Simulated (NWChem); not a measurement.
System: AlH3SOF2; SMILES of its parts S.[F][Al]([F])[OH]

Here is an NWChem input.

```
start job
memory heap 200 mb stack 900 mb global 1100 mb
geometry units angstroms noautoz
  Al     0.020723    -0.621478    -0.078861
  F      1.246245    -1.246580     0.859963
  F     -1.510534    -0.699861     0.584553
  O      0.177270    -0.604618    -1.780993
  H      0.462514    -1.349497    -2.311231
  S      0.222662     1.854112     0.059227
  H      0.050071     1.858258    -1.284496
  H     -1.098424     1.987686     0.318997
end
basis spherical
  * library def2-svp
end
dft
  xc hfexch
  iterations 150
  mulliken
end
task dft energy
```

All runs use the structure optimised with PBE0/def2-SVP.

**Question.** What results follow from this input? (Hartree-Fock/def2-SVP.) Quantities: energy (Ha); highest occupied level (eV); orbital gap (eV); dipole (D).

**Answer.** 
* **energy (Ha)**: -914.74
* **highest occupied level (eV)**: -12.86
* **orbital gap (eV)**: 16.02
* **dipole (D)**: 3.74
